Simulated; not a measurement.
Here is a job for the program.
Input:
```yaml
crystal:
  periodic: [false, false, false]
  atoms:
    - {symbol: Cl, position_ang: [-0.00000000, -0.00000000, -0.07394818]}
    - {symbol: H, position_ang: [0.00000000, 0.00000000, 1.25711911]}
basis:
  gaussian:
    orbitals: 6-311G__.json
hamiltonian:
  xc: cam_b3lyp
total_charge: 1
magnetization: {spin_polarized: true, initial_magnetization: 1}
```
The basis file holds 6-311G** in the JSON format of the Basis Set Exchange.

### Question
What is the computed number of basis functions (CAM-B3LYP/6-311G** in the program)?

### Answer
33

### Question
Predict the total energy from CAM-B3LYP/6-311G**.

### Answer
-460.3597 Eh

### Question
Give the <S^2> at the level CAM-B3LYP/6-311G**.

### Answer
0.753
